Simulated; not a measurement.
```xyz
12

N     1.152   -0.950   -1.931
Si    0.013   -0.008   -1.084
Si   -0.774   -0.608    1.019
C    -0.363    1.187    1.486
S     0.778    1.631    0.117
H     1.247   -0.890   -2.930
H     1.965   -1.343   -1.487
H    -0.952    0.430   -2.129
H     0.175   -1.532    1.702
H    -2.161   -1.066    1.322
H    -1.232    1.846    1.477
H     0.154    1.303    2.440
```

Charge 0, multiplicity 1.

List the PBE/def2-TZVPP orbital energies in eV (the Gaussian-basis code of the program). (An estimate is asked.)

The calculation gave: Occupied: -2395.37, -1779.97, -1779.42, -380.26, -269.53, -208.30, -154.46, -154.34, -154.23, -137.62, -137.18, -94.39, -94.34, -94.32, -93.92, -93.90, -93.89, -21.29, -19.15, -15.36, -13.48, -12.49, -12.01, -10.69, -9.77, -9.36, -8.75, -8.19, -7.09, -6.97, -6.02, -5.43. Lowest empty: -1.27, -0.85, -0.19, 0.43, 0.52, 0.97, 1.14, 1.62.
